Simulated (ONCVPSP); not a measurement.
**Transferability test, ONCV potential for N**

ONCVPSP 4.0.1 input, shortened (lines: element, Z, core and valence counts, functional; n l f; lmax; l rc ep ncon nbas qcut; lloc lpopt rc5 dvloc0; l nproj debl; icmod fcfact rcfact), PBE, scalar-relativistic:

```
  N 7.00    1    2        4      upf
    1    0    2.00
    2    0    2.00
    2    1    3.00
    1
    0    0.80    0.00    5    8    9.10
    1    2.00    0.00    4    8    8.40
    4    5    0.70    1.00
    0    2    2.30
    1    2    3.30
    0    0.00    0.00
```

Energies are relative to the spin-unpolarised reference configuration 2s2 2p3; without spin polarisation the order of configurations can differ from experiment. Not all tests gave a result: 1 of 4 tests not solved or not reliable.

```csv
valence configuration,charge,ΔE all-electron (eV),error AE − PS (meV)
2s2 2p2,+1,13.591,+38
2s2 2p1,+2,42.445,+316
2s2 2p0,+3,89.527,+1249
```

Note: ghosts flagged at negative energy: s at -268.6 eV; no localised positive-energy state flagged. A true bound ghost makes a file unfit for plane-wave use.

Timing: the ONCVPSP run behind this took 2.9 s of wall time on one thread (processor not recorded).
